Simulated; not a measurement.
Cm LXXVII, configuration [Ar] 3d2.

All-electron calculation, scalar-relativistic Kohn-Sham, XLYP, spin-unpolarised, spherical densities, point nucleus. Program: a radial shooting solver on a logarithmic mesh with Libxc functionals.

Energy parts (hartree):
| part | energy |
|---|---|
| total | -24285.4513 |
| kinetic | 30388.6753 |
| electron-nucleus | -56782.5996 |
| Hartree | 2378.6238 |
| exchange-correlation | -270.1508 |

Orbitals (lengths in bohr, moments of r in powers of bohr; r(max) is where P^2 peaks):
| orbital | occ. | eigenvalue (hartree) | <r> | r(max) |
|---|---|---|---|---|
| 1s | 2 | -4979.314 | 0.01277 | 0.007485 |
| 2s | 2 | -1133.932 | 0.05330 | 0.04498 |
| 2p | 6 | -969.1862 | 0.05022 | 0.03893 |
| 3s | 2 | -438.1979 | 0.1322 | 0.1244 |
| 3p | 6 | -391.4146 | 0.1351 | 0.1269 |
| 3d | 2 | -359.6354 | 0.1211 | 0.1023 |

The highest occupied level is 3d at -9786.2 eV. For comparison, the ionisation energy in NIST's Atomic Spectra Database is 10020 eV (theoretical). In exact Kohn-Sham theory the highest level is minus the ionisation energy, but local and semilocal functionals leave it too shallow, through self-interaction and a potential that decays too fast; potentials with the right tail come closer.

Beside tabulated values, note that spin-unpolarised runs miss the spin-polarisation part of the exchange energy of open shells, and scalar-relativistic runs lack spin-orbit coupling.

Time and hardware: the calculation behind this needed 0.09 s of wall time on one thread (processor not recorded).
